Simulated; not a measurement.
Results of a calculation; reference values are marked as such.
Fr-, configuration [Rn] 7s2. Code: a radial shooting solver on a logarithmic mesh with Libxc functionals. Model: scalar-relativistic Kohn-Sham, LDA (Slater exchange, VWN5 correlation), spin-unpolarised, spherical densities, finite nucleus; Fermi nuclear charge, rms radius 5.6951 fm; hard spherical wall at 2 bohr.

Unscreened Slater integrals over Kohn-Sham orbitals (eV). Empty in this configuration: 6d.

integral,value
"F0(7s,7s)",20.227
"F0(7s,6p)",19.624
"G1(7s,6p)",2.4120
"F0(7s,6s)",19.570
"G0(7s,6s)",1.8303
"F0(7s,5d)",21.664
"G2(7s,5d)",2.6223
"F0(7s,6d)",20.087
"G2(7s,6d)",3.2121
"F0(6p,6p)",19.348
"F2(6p,6p)",10.269
"F0(6p,6s)",19.319
"G1(6p,6s)",12.544
"F0(6p,5d)",20.952
"F2(6p,5d)",9.9071
"G1(6p,5d)",3.6232
"G3(6p,5d)",3.8293
"F0(6p,6d)",19.670
"F2(6p,6d)",9.8438
"G1(6p,6d)",11.778
"G3(6p,6d)",7.4853
"F0(6s,6s)",19.348
"F0(6s,5d)",20.920
"G2(6s,5d)",5.0933
"F0(6s,6d)",19.568
"G2(6s,6d)",7.4182
"F0(5d,5d)",23.885
"F2(5d,5d)",13.086
"F4(5d,5d)",8.9727
"F0(5d,6d)",21.533
"F2(5d,6d)",9.9916
"F4(5d,6d)",6.2131
"G0(5d,6d)",2.4085
"G2(5d,6d)",3.7140
"G4(5d,6d)",3.4999
"F0(6d,6d)",20.138
"F2(6d,6d)",9.7747
"F4(6d,6d)",6.7779

The run behind this needed 0.2 s (wall time) on one thread (processor not recorded).
